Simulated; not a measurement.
Isolated molecules relaxed with PBE0-D4/def2-TZVP; ΔE leaves out vibrations. CCSD(T)/CBS is the MP2 limit (def2-TZVPP, def2-QZVPP) plus CCSD(T) − MP2 in def2-TZVPP, frozen cores. Functionals use def2-TZVPP. B3LYP here is the variant with VWN-RPA as its local correlation; programs differ in this. Each species was taken in one conformer, which may not be the lowest.

Consider the ligand exchange at the Si–C bond: `O[SiH](O)C[SiH](Cl)Cl` + `OC(F)(F)F` → `FC(F)(F)O[SiH](Cl)Cl` + `C[SiH](O)O`.

| level | ΔE (eV) |
| --- | --- |
| ωB97X-V | -0.67 |
| ωB97M-V | -0.65 |
| PBE0 | -0.62 |
| B3LYP | -0.76 |
| HF/def2-TZVPP | -0.87 |
| CCSD/def2-TZVPP | -0.70 |
| HF/def2-QZVPP | -0.89 |
| MP2/def2-QZVPP | -0.66 |

Task: What does CCSD(T)/CBS give? (Estimate.)

Result: Computed: -0.66 eV. The listed levels differ from it by -0.01, 0.01, 0.04, -0.10, -0.21, -0.04, -0.23, 0.00 eV.

Largest T1 diagnostic among the species: 0.011.

In def2-TZVPP, CCSD(T) changes the Hartree–Fock value by +0.20 eV (the triples alone add +0.03 eV) and MP2 changes it by +0.22 eV. The D4 term adds +0.08 eV with B3LYP and +0.05 eV with PBE0; it sums over pairs of atoms, weighted by their polarisabilities, and B3LYP, whose exchange is more repulsive, gets the larger term.

CCSD(T)/CBS has its own doubt, a few kJ/mol and more with outer-core shells, so smaller differences from it don't rank the levels.

Wall times of runs on species here (6 to 13 atoms): PBE0-D4/def2-TZVPP single point (4 runs), 1.6 to 13 s each on 2 threads, plus one NVIDIA H100 GPU for 2 of the runs; PBE0-D4/def2-TZVP vibrational analysis (2 runs), 60 s to 1.9 min each on 2 threads. The processor was AMD EPYC 7R13 (where recorded). Some hosts and some GPUs were shared, so the times are rough. The program was a development build.
